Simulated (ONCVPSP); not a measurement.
## Pseudopotential generation for molybdenum: ONCV, PW91, scalar-relativistic.

Mo (Z = 42), optimised norm-conserving Vanderbilt (ONCV), made with ONCVPSP 4.0.1 (PW91, scalar-relativistic). Core [Kr], reference 4d5 5s0.75 5p0.25. Waves: 5s: rc 2.65 bohr, ncon 4, nbas 8, qcut 2.9 1/bohr, 2 projectors, debl 1.5 Ha; 5p: rc 4.00 bohr, ncon 3, nbas 7, qcut 2 1/bohr, 2 projectors, debl 1.4 Ha; 4d: rc 2.70 bohr, ncon 5, nbas 9, qcut 5.3 1/bohr, 1 projector. Local part: polynomial inside 2.65 bohr (lpopt 5, dvloc0 0 Ha). Core correction: Teter function, fcfact 5.5, rcfact 1.8.

All-electron outer shells of the reference configuration (PW91, scalar-relativistic, ld1.x):

```json
{"shell": "4s", "level (eV)": "-64.77", "outermost node (bohr)": "0.51", "outermost maximum (bohr)": "0.99"}
{"shell": "4p", "level (eV)": "-38.91", "outermost node (bohr)": "0.52", "outermost maximum (bohr)": "1.08"}
{"shell": "5s", "level (eV)": "-4.39", "outermost node (bohr)": "1.34", "outermost maximum (bohr)": "2.93"}
{"shell": "4d", "level (eV)": "-4.15", "outermost node (bohr)": "0.53", "outermost maximum (bohr)": "1.38"}
{"shell": "5p", "level (eV)": "-1.28", "outermost node (bohr)": "1.54", "outermost maximum (bohr)": "4.05"}
```

(1) Does this generation succeed?

Results:

(1) No. ONCVPSP 4.0.1 stopped with "ERROR pspot: first pseudo wave function has node, program will stop": the optimised pseudo-wave of the first projector has a node, so the radial equation cannot be inverted for a potential. It happened in the s channel.

Cost: the ONCVPSP run behind this lasted 0.59 s of wall time on one thread (processor not recorded).
